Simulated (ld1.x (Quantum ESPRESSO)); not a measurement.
**Logarithmic derivatives: Sc, PAW**

* Element: Sc
* Generator: ld1.x (Quantum ESPRESSO) 7.5
* Type: PAW
* Functional: PBE
* Relativity: scalar-relativistic
* Frozen core: [Ar]
* Valence charge: 3
* Reference configuration: 3d1 4s1.75 4p0.25
* Partial waves: 4s (bound): rcut 2.40, rcutus 3.30 bohr; 4s channel at 0.35 Ry: rcut 2.40, rcutus 3.30 bohr; 4p (bound): rcut 3.85, rcutus 4.20 bohr; 4p channel at 1.05 Ry: rcut 3.85, rcutus 4.20 bohr; 3d (bound): rcut 1.90, rcutus 2.40 bohr; 3d channel at 4.75 Ry: rcut 1.90, rcutus 2.40 bohr; 4f channel at -0.15 Ry: rc 3.45 bohr
* Local potential: the f channel
* Core correction: Bessel-smoothed model core inside 1.80 bohr
* Augmentation charge: BESSEL, radius 1.95 bohr

The phase is arctan(r·u′/u) with u = r·R(r), unwrapped; energies in Ry, scanned from -2 to 5 Ry. A pole is an energy at which the radial function vanishes at the test radius. The pseudo phase is shifted by a multiple of π to meet the all-electron one at the reference energy, and phase errors are pseudo minus all-electron; the curves can meet again beyond the range given. Levels narrower than the energy grid can be missing from the lists of poles.

| channel | radius (bohr) | reference energy (Ry) | poles, all-electron | poles, pseudo | unbroken range about the reference energy with phases within 0.05 rad | phase error 1 Ry above the reference energy (rad) |
| --- | --- | --- | --- | --- | --- | --- |
| s | 4.54 | -0.32 | -0.01, 2.39 | -0.01, 2.21, 2.94 | below 2.4 | -0.000 |
| p | 4.54 | -0.12 | 0.42, 2.90 | 0.42, 2.51, 4.22 | below 1.5 | -0.000 |
| d | 4.54 | -0.26 | -0.22, 1.23, 3.73 | -0.22, 1.56, 3.85 | below 0.1 | +0.219 |
| f | 4.54 | -0.15 | 1.52, 3.77 | 1.53, 4.01 | below 2.2 | +0.004 |

Phases in the f channel:

| E (Ry) | all-electron | pseudo |
| --- | --- | --- |
| -2.00 | 1.426 | 1.426 |
| -1.52 | 1.409 | 1.409 |
| -1.04 | 1.383 | 1.383 |
| -0.56 | 1.341 | 1.341 |
| -0.08 | 1.253 | 1.253 |
| 0.40 | 0.930 | 0.931 |
| 0.88 | -1.047 | -1.043 |
| 1.36 | -1.514 | -1.511 |
| 1.84 | -1.672 | -1.663 |
| 2.32 | -2.016 | -1.924 |
| 2.80 | -4.364 | -4.177 |
| 3.28 | -4.628 | -4.588 |
| 3.76 | -4.712 | -4.681 |
| 4.24 | -4.778 | -4.738 |
| 4.72 | -4.894 | -4.797 |

Run time: the run behind this took 1.4 s on one thread (processor not recorded).
